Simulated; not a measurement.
Reactions of `N#C[SiH2]Cl`.

Isolated molecules relaxed with PBE0-D4/def2-TZVP; ΔE leaves out vibrations. CCSD(T)/CBS adds triple-zeta CCSD(T) − MP2 to the extrapolated MP2 energy (def2 sets, frozen cores). This one scheme is used for every species, atoms too. DFT in def2-TZVPP. No spin–orbit coupling; open shells (•) take unrestricted orbitals. Spin–orbit coupling would lower the free atoms: a little for Cl. Bonds to Ge, Se are less sure, by a few kJ/mol each and by 10 to 20 or more in all where they break to atoms, as the def2 sets lack core-valence functions. Scalar relativity is left out up to krypton. One conformer a species, not always the lowest.

```json
{"reaction": "`N#C[SiH2]Cl` + `B[SeH]` → `B[Se][SiH2]Cl` + `C#N`", "CCSD(T)/CBS(def2) (eV)": "-0.27"}
{"reaction": "`N#C[SiH2]Cl` + `NCF` → `NC(F)[SiH2]Cl` + `C#N`", "CCSD(T)/CBS(def2) (eV)": "?"}
{"reaction": "`N#C[SiH2]Cl` + `C[SiH2]C` → `C[SiH2]C[SiH2]Cl` + `C#N`", "CCSD(T)/CBS(def2) (eV)": "0.20"}
{"reaction": "`N#C[SiH2]Cl` + Cl• → `N#C[SiH]Cl`• + HCl", "CCSD(T)/CBS(def2) (eV)": "?"}
{"reaction": "`N#C[SiH2]Cl` + `C=C[NH][GeH3]` → `C=C[N]([GeH3])[SiH2]Cl` + `C#N`", "CCSD(T)/CBS(def2) (eV)": "-0.46"}
{"reaction": "`N#C[SiH2]Cl` + `BN[SiH2][SiH3]` → `BN([SiH2][SiH3])[SiH2]Cl` + `C#N`", "CCSD(T)/CBS(def2) (eV)": "?"}
{"reaction": "`N#C[SiH2]Cl` + `COC(C)C` → `COC(C)(C)C#N` + `[SiH3]Cl`", "CCSD(T)/CBS(def2) (eV)": "0.44"}
{"reaction": "`N#C[SiH2]Cl` + `CCO` → `CC(O)C#N` + `[SiH3]Cl`", "CCSD(T)/CBS(def2) (eV)": "0.46"}
{"reaction": "`N#C[SiH2]Cl` + `S[SiH](Cl)Cl` → `Cl[SiH2]S[SiH](Cl)Cl` + `C#N`", "CCSD(T)/CBS(def2) (eV)": "-0.35"}
```

**Question.** Fill in the missing values. (An estimate is asked.)

**Answer.** Computed: `N#C[SiH2]Cl` + `NCF` → `NC(F)[SiH2]Cl` + `C#N`: +0.58 eV; `N#C[SiH2]Cl` + Cl• → `N#C[SiH]Cl`• + HCl: -0.42 eV; `N#C[SiH2]Cl` + `BN[SiH2][SiH3]` → `BN([SiH2][SiH3])[SiH2]Cl` + `C#N`: -0.27 eV.

Largest T1 diagnostic: 0.022, for `N#C[SiH]Cl`•.

Wall times of runs on species here (2 to 16 atoms): PBE0-D4/def2-TZVPP single point (21 runs), 0.2 to 9 s each on 2 to 4 threads, plus one NVIDIA H100 GPU for 5 of the runs; PBE0-D4/def2-TZVP vibrational analysis (15 runs), 1.5 s to 3.2 min each on 2 to 4 threads, plus one NVIDIA H100 GPU for one of the runs. They ran on various AMD EPYC and Arm Neoverse processors (where recorded). Some hosts and some GPUs were shared, and the program was a development build.
